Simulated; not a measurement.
A nudged elastic band was laid between two geometries of H₃SSb (5 atoms, charge 0, multiplicity 1).

The calculation used RKS CAM-B3LYP-D4/def2-TZVP.

```
movable images  : 5
climbing image  : yes
spring          : 5.0 eV/Å²
optimiser       : quadratic models (default)
start path      : through a guess of the saddle point
force threshold : 0.03 eV/Å
iteration limit : 60
end points      : relaxed
```

Image 0:

```xyz
5
Properties=species:S:1:pos:R:3
S 0.490 -0.814 1.179
Sb -0.167 0.220 -0.919
H 0.967 -1.916 0.587
H -1.710 0.688 -0.367
H 0.470 1.749 -0.521
```

Image 6:

```xyz
5
Properties=species:S:1:pos:R:3
S -0.140 -0.357 0.714
Sb 0.324 0.700 -1.550
H 0.308 -1.625 0.671
H -1.427 -0.748 0.728
H 0.985 1.957 -0.604
```

**Question.** What changes between the two ends?

**Answer.** Bonds broken: Sb2–H4. Bonds formed: S1–H4.

**Question.** What energy profile does the band end with?

**Answer.** It converged. The highest image is number 4 of 0 to 6, 1.91 eV above the first end and 0.50 eV above the last; the last end lies 1.40 eV above the first. A vibrational analysis at the climbing image gives one clearly imaginary mode, 822i cm⁻¹: a first-order saddle point. The orbitals stay closed-shell, which can raise the energy where a bond breaks towards radicals; this wasn't checked here.

```json
{"image": "0", "path coordinate (Å)": "0.00", "energy (eV)": "0.00", "Sb2–H4 (Å)": "1.70", "S1–H4 (Å)": "3.08"}
{"image": "1", "path coordinate (Å)": "0.57", "energy (eV)": "0.03", "Sb2–H4 (Å)": "1.71", "S1–H4 (Å)": "3.10"}
{"image": "2", "path coordinate (Å)": "1.14", "energy (eV)": "0.15", "Sb2–H4 (Å)": "1.69", "S1–H4 (Å)": "2.87"}
{"image": "3", "path coordinate (Å)": "1.71", "energy (eV)": "0.96", "Sb2–H4 (Å)": "1.70", "S1–H4 (Å)": "2.22"}
{"image": "4", "path coordinate (Å)": "2.28", "energy (eV)": "1.91", "Sb2–H4 (Å)": "1.96", "S1–H4 (Å)": "1.55"}
{"image": "5", "path coordinate (Å)": "3.14", "energy (eV)": "1.56", "Sb2–H4 (Å)": "2.98", "S1–H4 (Å)": "1.34"}
{"image": "6", "path coordinate (Å)": "4.00", "energy (eV)": "1.40", "Sb2–H4 (Å)": "3.22", "S1–H4 (Å)": "1.35"}
```

**Question.** What is the geometry of the highest image?

**Answer.** 
```xyz
5
Properties=species:S:1:pos:R:3
S 0.325 -0.556 1.082
Sb 0.217 0.469 -1.375
H 0.178 -1.820 0.662
H -0.843 -0.136 0.157
H 0.174 1.970 -0.568
```

**Question.** What are the harmonic wavenumbers there?

**Answer.** 822i, 254, 296, 495, 712, 1068, 1445, 1979, 2726 cm⁻¹.

Time of the run: 3.7 min on 2 threads of Intel(R) Xeon(R) Platinum 8175M CPU @ 2.50GHz (Skylake/Cascade Lake), on a shared host, peak memory 0.23 GiB.
